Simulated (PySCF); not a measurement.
SnEt(vinyl)3, C8H14Sn.
Cartesian coordinates in Å at the PBE0-D3(BJ)/def2-SVP level; atoms count from 1:
```
atom  x, y, z in Å
Sn1   -0.0878    0.0205    0.0788
C2    -0.0559    0.0611    2.2417
C3     0.6509   -1.1467    2.8437
H4    -1.0988    0.1270    2.5910
H5     0.4408    0.9983    2.5404
H6     0.6661   -1.1059    3.9458
H7     0.1582   -2.0921    2.5644
H8     1.6995   -1.2143    2.5106
C9     1.9230    0.0118   -0.6664
C10    2.4978    1.0746   -1.2372
H11    2.5075   -0.9134   -0.5786
H12    1.9681    2.0265   -1.3625
H13    3.5293    1.0472   -1.6112
C14   -1.1011    1.7206   -0.7408
C15   -0.9948    2.0835   -2.0235
H16   -1.7454    2.3187   -0.0834
H17   -0.3674    1.5360   -2.7369
H18   -1.5293    2.9523   -2.4286
C19   -1.0982   -1.7440   -0.6039
C20   -2.1517   -1.6960   -1.4246
H21   -0.7372   -2.7266   -0.2726
H22   -2.5549   -0.7459   -1.7955
H23   -2.6613   -2.6035   -1.7727
```

Theory: PBE0-D3(BJ)/def2-SVP geometry optimisation, gas phase, def2 core potentials past Kr in PySCF.

(1) Which atoms are bound to Sn1, and at what distances?

(2) List the angles at Sn1.

(3) What is the shape at Sn1?

(4) What are the other bond lengths?

(5) Give some angles away from the centre.

(6) What are the rotational constants (commonest isotopes, rigid rotor)?

Answers

(1) 4 atoms: C14 2.142 Å, C9 2.144 Å, C19 2.145 Å, C2 2.163 Å. The nearest atom not counted as bound is H5, at 2.70 Å (others tie with it).

(2) 
```json
{"angle": "C2–Sn1–C14", "degrees": "112.0", "distance of the outer atoms (Å)": "3.57"}
{"angle": "C2–Sn1–C19", "degrees": "109.9", "distance of the outer atoms (Å)": "3.53"}
{"angle": "C2–Sn1–C9", "degrees": "109.5", "distance of the outer atoms (Å)": "3.52"}
{"angle": "C9–Sn1–C19", "degrees": "109.1", "distance of the outer atoms (Å)": "3.49"}
{"angle": "C9–Sn1–C14", "degrees": "108.3", "distance of the outer atoms (Å)": "3.47"}
{"angle": "C14–Sn1–C19", "degrees": "108.0", "distance of the outer atoms (Å)": "3.47"}
```

(3) Tetrahedral: angles from 108.0° to 112.0°; τ4 = (360° − α − β)/141° = 0.98 with α and β the two widest (0 for a square, 1 for a tetrahedron). The Sn–C distances aren't all alike: 2.142 to 2.163 Å.

(4) C2–C3 1.523 Å; C9–C10, C14–C15, C19–C20 1.337 Å. (A selection.)

(5) Sn1–C2–C3 112.8°, Sn1–C9–C10 123.3°.

(6) A = 1153, B = 946.1, C = 724.9 MHz: an asymmetric top.

Point group: C1 (no symmetry element, even within 0.4 Å). Charge 0, singlet. No PBE0-D3(BJ)/def2-SVP frequencies stand behind this structure, so it isn't proved a minimum.

One conformer stands for the species.

Run time: a run of the PBE0-D3(BJ)/def2-SVP geometry optimisation behind this (23 atoms in its input) took 6.1 min of wall time on one thread of Arm Neoverse V1, with a peak memory of 1 GiB. The host was shared, so the time is rough.
